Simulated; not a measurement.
Cm0.2+, 95.8 electrons, occupied as [Rn] 5f7 6d1 7s1.8 (fractional occupations, a model configuration). All-electron calculation, Dirac Kohn-Sham, PBE, spin-unpolarised, spherical densities, finite nucleus; open shells are shared between the two j in proportion to 2j + 1; Fermi nuclear charge, rms radius 5.8153 fm. Program: a radial shooting solver on a logarithmic mesh with Libxc functionals.

Normalised radial functions P(r) = r R(r) (large component), r in bohr:

r           6p3/2
0.002216   0.0059
0.003027   0.0102
0.004168   0.0175
0.00574    0.0294
0.007905   0.0479
0.01089    0.0748
0.01499    0.1095
0.02065    0.1456
0.02843    0.1657
0.03916    0.1402
0.05392    0.0414
0.07426   -0.1153
0.1014    -0.2240
0.1397    -0.1386
0.1924     0.1472
0.2649     0.3166
0.3649     0.0470
0.5025    -0.3991
0.692     -0.3557
0.9529     0.2692
1.312      0.8184
1.807      0.8315
2.469      0.5000
3.4        0.1854
4.682      0.0402
6.448      0.0043
8.88       0.0002
12.23      0.0000

6p3/2: eigenvalue -24.346 eV, 4 radial nodes at r = 0.0591, 0.165, 0.377, 0.845 bohr, <r> = 1.76 bohr, 90 % of the charge inside 2.55 bohr.

Run time: the run behind this took 0.29 s of wall time on one thread (processor not recorded).
